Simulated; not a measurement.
Steps of a relaxation of CH₆InNSi with RKS PBE0-D4/def2-TZVP.

```sh
$ dft run in.yaml --threads 4 --pin off --events-out ev --progress --plain --max-ram 10444MiB
```

```yaml
crystal:
  periodic: [false, false, false]
  atoms:
    - {symbol: Si, position_ang: [-1.325980, 0.205660, -0.272580]}
    - {symbol: C, position_ang: [0.380210, 0.323380, 0.528750]}
    - {symbol: N, position_ang: [0.930170, -0.734670, 1.052810]}
    - {symbol: In, position_ang: [1.657790, -1.621440, -1.058430]}
    - {symbol: H, position_ang: [-1.622600, 1.454170, -0.969070]}
    - {symbol: H, position_ang: [-2.285280, 0.010850, 0.827120]}
    - {symbol: H, position_ang: [-1.389480, -0.973110, -1.162160]}
    - {symbol: H, position_ang: [0.747710, 1.317530, 0.782290]}
    - {symbol: H, position_ang: [1.770740, -0.508700, 1.593210]}
    - {symbol: H, position_ang: [1.136720, 0.526320, -1.321950]}
basis:
  gaussian: {orbitals: def2-TZVP}
hamiltonian: {xc: pbe0, dispersion: d4}
relax: {f_tol: 0.005, max_steps: 150}
```

Positions (Å) and forces (eV/Å) along the path, 15 of 27 steps:

```xyz
10
step=1 energy=-15669.7463 eV
Si   -1.326    0.206   -0.273    0.685    0.020    0.324
C     0.380    0.323    0.529   -0.198    0.518   -0.519
N     0.930   -0.735    1.053    0.296   -0.829    0.537
In    1.658   -1.621   -1.058   -0.112    0.723   -0.074
H    -1.623    1.454   -0.969   -0.111    0.307   -0.280
H    -2.285    0.011    0.827   -0.336   -0.081    0.169
H    -1.389   -0.973   -1.162    0.042   -0.190   -0.146
H     0.748    1.318    0.782    0.066    0.213   -0.081
H     1.771   -0.509    1.593   -0.154   -0.046   -0.122
H     1.137    0.526   -1.322   -0.178   -0.634    0.192
10
step=2 energy=-15669.9286 eV
Si   -1.299    0.218   -0.266    0.168   -0.062    0.278
C     0.402    0.324    0.532   -0.269    0.343   -0.027
N     0.915   -0.747    1.093    0.094   -0.378    0.077
In    1.646   -1.440   -1.089    0.152   -0.213   -0.015
H    -1.614    1.462   -0.993    0.015    0.109   -0.120
H    -2.303    0.007    0.811   -0.113   -0.003   -0.003
H    -1.357   -0.969   -1.161    0.085   -0.074   -0.055
H     0.790    1.322    0.757    0.126    0.063   -0.148
H     1.772   -0.534    1.607   -0.042   -0.022    0.006
H     1.047    0.357   -1.290   -0.215    0.237    0.007
10
step=4 energy=-15669.9687 eV
Si   -1.288    0.222   -0.248    0.065   -0.034    0.046
C     0.399    0.333    0.564    0.075    0.232   -0.172
N     0.915   -0.760    1.096    0.032   -0.113    0.049
In    1.658   -1.418   -1.099   -0.058    0.063    0.056
H    -1.568    1.453   -1.027    0.001   -0.002   -0.014
H    -2.356    0.019    0.775   -0.022    0.024   -0.017
H    -1.289   -0.985   -1.128    0.003   -0.020    0.026
H     0.844    1.327    0.731   -0.084   -0.183   -0.008
H     1.783   -0.566    1.596   -0.001   -0.005   -0.008
H     0.900    0.376   -1.260   -0.011    0.039    0.040
10
step=5 energy=-15669.9762 eV
Si   -1.282    0.217   -0.246    0.013    0.032    0.048
C     0.400    0.334    0.567    0.053    0.158   -0.188
N     0.917   -0.765    1.091    0.051   -0.143    0.026
In    1.622   -1.399   -1.118   -0.015    0.002    0.052
H    -1.542    1.428   -1.063   -0.020   -0.021    0.003
H    -2.368    0.043    0.763   -0.010    0.016   -0.017
H    -1.276   -1.016   -1.092    0.022   -0.012    0.002
H     0.842    1.323    0.745   -0.044   -0.074    0.005
H     1.793   -0.578    1.579   -0.009    0.002    0.022
H     0.894    0.413   -1.224   -0.040    0.040    0.047
10
step=6 energy=-15669.9886 eV
Si   -1.271    0.217   -0.245   -0.099    0.049    0.035
C     0.412    0.338    0.555   -0.021    0.131   -0.307
N     0.924   -0.776    1.071    0.104   -0.210    0.019
In    1.574   -1.386   -1.143    0.028   -0.039    0.078
H    -1.525    1.393   -1.118   -0.010   -0.057    0.038
H    -2.382    0.081    0.745    0.021   -0.009   -0.020
H    -1.241   -1.054   -1.040    0.005    0.041   -0.012
H     0.838    1.321    0.769    0.030    0.069    0.016
H     1.803   -0.598    1.558   -0.026    0.003    0.011
H     0.866    0.464   -1.152   -0.031    0.022    0.143
10
step=7 energy=-15670.0751 eV
Si   -1.264    0.220   -0.247   -0.371    0.014    0.136
C     0.436    0.347    0.504    0.050    0.794   -1.074
N     0.939   -0.790    1.023    0.338   -0.694    0.166
In    1.527   -1.391   -1.161    0.108   -0.150    0.196
H    -1.520    1.349   -1.191    0.037   -0.129    0.096
H    -2.397    0.127    0.727    0.068   -0.041   -0.055
H    -1.206   -1.096   -0.983   -0.027    0.182   -0.013
H     0.834    1.328    0.783   -0.067    0.005    0.093
H     1.817   -0.624    1.515   -0.080   -0.005   -0.023
H     0.835    0.531   -0.971   -0.057    0.023    0.478
10
step=8 energy=-15670.4301 eV
Si   -1.285    0.233   -0.231   -0.404   -0.201   -0.047
C     0.468    0.366    0.401    0.375    1.302   -1.639
N     0.961   -0.813    0.961    0.309   -0.595   -0.089
In    1.559   -1.463   -1.105    0.136   -0.303    0.176
H    -1.558    1.320   -1.228    0.035   -0.111    0.186
H    -2.411    0.143    0.751    0.173    0.000   -0.054
H    -1.226   -1.083   -0.982   -0.081    0.250    0.073
H     0.802    1.341    0.785   -0.166   -0.174    0.238
H     1.825   -0.650    1.478   -0.130    0.060    0.016
H     0.865    0.606   -0.830   -0.246   -0.227    1.140
10
step=13 energy=-15671.0996 eV
Si   -1.287    0.235   -0.267    0.041    0.052   -0.126
C     0.517    0.485    0.220   -0.422   -0.048    0.512
N     1.087   -0.767    0.707    0.314    0.105    0.078
In    1.633   -1.952   -0.960    0.060   -0.263    0.096
H    -1.703    1.354   -1.163   -0.105   -0.009    0.027
H    -2.279    0.090    0.831    0.103   -0.022    0.057
H    -1.304   -1.021   -1.083   -0.038    0.014    0.009
H     0.622    1.314    0.929   -0.071   -0.029    0.066
H     1.736   -0.595    1.475   -0.233   -0.154   -0.212
H     0.978    0.857   -0.691    0.351    0.354   -0.507
10
step=15 energy=-15671.2626 eV
Si   -1.261    0.245   -0.321   -0.038    0.054   -0.012
C     0.536    0.564    0.166   -0.167   -0.079    0.531
N     1.188   -0.696    0.525    0.179    0.384    0.581
In    1.593   -2.280   -0.773    0.008   -0.179   -0.037
H    -1.825    1.374   -1.129   -0.004   -0.075    0.063
H    -2.135    0.032    0.872    0.113   -0.013   -0.081
H    -1.318   -0.996   -1.153    0.029    0.032   -0.024
H     0.503    1.272    1.016    0.060   -0.207   -0.201
H     1.672   -0.622    1.428   -0.303   -0.071   -0.588
H     1.048    1.106   -0.630    0.124    0.154   -0.233
10
step=19 energy=-15671.3241 eV
Si   -1.207    0.243   -0.355   -0.019    0.008    0.013
C     0.553    0.644    0.171   -0.003    0.061   -0.038
N     1.192   -0.622    0.493    0.006    0.026    0.076
In    1.168   -2.480   -0.493   -0.003   -0.011    0.002
H    -1.961    1.367   -0.991    0.050   -0.040    0.030
H    -1.983   -0.278    0.804    0.007    0.010   -0.035
H    -1.109   -0.862   -1.364   -0.005   -0.005    0.011
H     0.512    1.320    1.035   -0.015   -0.022   -0.007
H     1.769   -0.544    1.324   -0.021   -0.002   -0.099
H     1.065    1.212   -0.623    0.003   -0.025    0.048
10
step=21 energy=-15671.3304 eV
Si   -1.199    0.238   -0.362   -0.007    0.021   -0.029
C     0.544    0.656    0.192    0.027   -0.050    0.028
N     1.189   -0.615    0.482    0.142    0.060    0.174
In    1.059   -2.506   -0.437    0.002    0.012    0.010
H    -1.949    1.349   -1.016    0.019    0.002    0.011
H    -1.991   -0.293    0.776   -0.019   -0.005    0.013
H    -1.070   -0.869   -1.367   -0.006   -0.019    0.000
H     0.478    1.303    1.078   -0.017   -0.014    0.000
H     1.877   -0.517    1.227   -0.147   -0.025   -0.192
H     1.062    1.253   -0.574    0.006    0.016   -0.015
10
step=22 energy=-15671.3336 eV
Si   -1.201    0.233   -0.368   -0.016    0.005    0.011
C     0.535    0.650    0.209    0.048   -0.048   -0.009
N     1.205   -0.612    0.474    0.106    0.015    0.094
In    1.038   -2.517   -0.411    0.006    0.021    0.015
H    -1.914    1.355   -1.041   -0.001   -0.005   -0.004
H    -2.026   -0.269    0.763    0.007    0.000   -0.021
H    -1.077   -0.892   -1.356   -0.004    0.016    0.012
H     0.446    1.272    1.110   -0.007    0.014    0.002
H     1.948   -0.498    1.160   -0.123   -0.007   -0.122
H     1.046    1.278   -0.540   -0.016   -0.011    0.023
10
step=24 energy=-15671.3344 eV
Si   -1.203    0.235   -0.369   -0.010   -0.011   -0.009
C     0.534    0.644    0.214   -0.004   -0.001    0.000
N     1.209   -0.613    0.475    0.038    0.013    0.027
In    1.040   -2.523   -0.395   -0.001    0.002    0.005
H    -1.909    1.359   -1.044    0.006    0.006    0.008
H    -2.035   -0.268    0.755   -0.001    0.003    0.000
H    -1.085   -0.887   -1.359    0.007    0.001    0.003
H     0.440    1.265    1.117   -0.001   -0.002    0.001
H     1.967   -0.489    1.139   -0.034   -0.011   -0.032
H     1.042    1.277   -0.531   -0.002    0.000   -0.003
10
step=26 energy=-15671.3346 eV
Si   -1.203    0.234   -0.373    0.010    0.006    0.002
C     0.532    0.642    0.215   -0.010   -0.001    0.001
N     1.214   -0.612    0.472    0.003    0.002   -0.002
In    1.029   -2.532   -0.371    0.000    0.005    0.003
H    -1.906    1.367   -1.035    0.000   -0.001   -0.001
H    -2.037   -0.278    0.748   -0.003   -0.002    0.000
H    -1.082   -0.880   -1.371   -0.003   -0.002   -0.002
H     0.435    1.261    1.119    0.001   -0.003    0.001
H     1.981   -0.482    1.123    0.001   -0.004    0.001
H     1.037    1.280   -0.528    0.002    0.000   -0.004
10
step=27 energy=-15671.3346 eV
Si   -1.203    0.234   -0.373   -0.003   -0.002   -0.001
C     0.531    0.642    0.215    0.003    0.000    0.001
N     1.215   -0.612    0.471    0.001    0.002    0.003
In    1.029   -2.532   -0.369   -0.001   -0.002   -0.001
H    -1.906    1.367   -1.036    0.001    0.000    0.000
H    -2.038   -0.278    0.747    0.000    0.000   -0.001
H    -1.082   -0.880   -1.371    0.000    0.001    0.000
H     0.435    1.259    1.121    0.001    0.001    0.000
H     1.982   -0.482    1.121   -0.001    0.000   -0.001
H     1.036    1.281   -0.528    0.000    0.000    0.000
```

Hardware: 4 threads of an Arm Neoverse V1 on a shared host. Wall time 97 s, peak host memory 0.53 GiB.
